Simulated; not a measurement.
Results of a calculation; reference values are marked as such.
Fractional charge and spin in the 6s shell of astatine: the spin-up occupation runs from 0 to 1 and the spin-down occupation from 0 to 1; the fullest corner is At, [Xe] 4f14 5d10 6p(up 2.5, down 2.5) 6s(up 1, down 1). Level of theory: scalar-relativistic Kohn-Sham, r2SCAN, spin-polarised, spherical densities, finite nucleus; meta-GGA in the generalised Kohn-Sham scheme; Fermi nuclear charge, rms radius of each element as measured or else 0.836 A^(1/3) + 0.57 fm (a radial shooting solver on a logarithmic mesh with Libxc functionals). Energy (eV) minus the two flat planes that join the four corners (they meet along the diagonal where the two added fractions sum to one electron); zero is where a piecewise linear energy would lie.

down \ up,0,0.25,0.5,0.75,1
0,0.000,-0.892,-1.185,-0.886,0.000
0.25,-0.892,-1.084,-0.687,0.290,-0.815
0.5,-1.185,-0.687,0.388,-0.625,-1.079
0.75,-0.886,0.290,-0.625,-0.986,-0.803
1,0.000,-0.815,-1.079,-0.803,0.000

Corners above the fullest one (they belong to At+ and the next ion): (up 1, down 0) 24.196 eV, (up 0, down 1) 24.196 eV, (up 0, down 0) 59.016 eV. With half an added electron in each spin the energy lies 0.388 eV from the planes, and with half an added electron in spin up alone -1.185 eV. The planes are only a guide here: the flat-plane condition holds for ground states with one frontier orbital, while this shell lies below other occupied shells, so the corners above the fullest one are inner-hole states and not the ground states of those ions.

Timing: 15 timed runs behind this needed 0.36 to 0.43 s of wall time each (median 0.39 s), on one thread of Intel Xeon Platinum 8259CL. The hosts were shared, so the times are rough.
